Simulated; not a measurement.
Consider the substitution at a C–Sn bond: `[CH3][SnH]([F])[CH2]Cl` + H₂Te → `ClC[TeH]` + `[CH3][SnH2][F]`.

Computed with an electronic-structure code on PBE0-D4/def2-TZVP structures; ΔE is electronic, products minus reactants. CCSD(T)/CBS adds triple-zeta CCSD(T) − MP2 to the extrapolated MP2 energy (def2 sets, frozen cores). Functionals use def2-TZVPP. Elements past krypton have def2 core potentials. For Sn, Te outer-core shells are correlated without core-valence functions, which leaves a few kJ/mol of doubt a bond. One conformer a species, not always the lowest.

`[CH3][SnH]([F])[CH2]Cl`:

```xyz
11

C    -0.392    1.349    1.156
Sn   -0.609   -0.521    0.180
F    -2.233   -0.377   -0.864
C     0.915   -0.853   -1.298
Cl    2.494   -0.856   -0.463
H     0.617    1.436    1.560
H    -0.561    2.146    0.432
H    -1.116    1.436    1.965
H    -0.842   -1.889    1.170
H     0.929   -0.059   -2.041
H     0.798   -1.813   -1.798
```

H₂Te:

Z-matrix (Å, degrees):
```
Te
H 1 1.656
H 1 1.656 2 90.4
```

`ClC[TeH]`:

Z-matrix (Å, degrees):
```
C
Te 1 2.155
Cl 1 1.766 2 109.0
H 1 1.086 2 109.8 3 -118.6
H 1 1.086 2 109.9 3 118.6
H 2 1.661 1 92.5 3 179.7
```

`[CH3][SnH2][F]`:

Cartesian coordinates in Å:
```
C -0.882 0.352 -0.675
Sn 0.646 -0.410 0.588
F 2.039 0.926 0.510
H -1.234 1.305 -0.284
H -0.480 0.500 -1.677
H -1.717 -0.348 -0.724
H 1.395 -1.834 0.021
H 0.231 -0.491 2.241
```

Question: Is it downhill or uphill in electronic energy at CCSD(T)/CBS, and by how much? (Estimate.)

Answer: the program gave: Uphill: ΔE = +7.7 kcal/mol.

Question: What do these levels give: ωB97X-V, HF/def2-TZVPP, SCS-MP2/def2-TZVPP, MP2/def2-QZVPP, HF/CBS(def2), CCSD/CBS(def2)? (Estimate.)

Answer: The calculation gave: ωB97X-V 7.6, HF/def2-TZVPP 7.3, SCS-MP2/def2-TZVPP 7.2, MP2/def2-QZVPP 7.4, HF/CBS(def2) 7.1, CCSD/CBS(def2) 7.8 kcal/mol.

Largest T1 diagnostic among the species: 0.013.

Wall-clock times of runs on species here (3 to 11 atoms): PBE0-D4/def2-TZVPP single point (4 runs), 0.25 to 6 s each on 2 threads; wB97X-V/def2-TZVPP single point (4 runs), 0.75 to 13 s each on 2 threads; PBE0-D4/def2-TZVP relaxation (4 runs), 1.4 to 69 s each on 2 threads, plus one NVIDIA H100 GPU for one of the runs; PBE0-D4/def2-TZVP vibrational analysis (3 runs), 1.5 to 89 s each on 2 threads. They ran on AMD EPYC 7R13 or Arm Neoverse V1 (where recorded). Some hosts and some GPUs were shared, and the program was a development build.
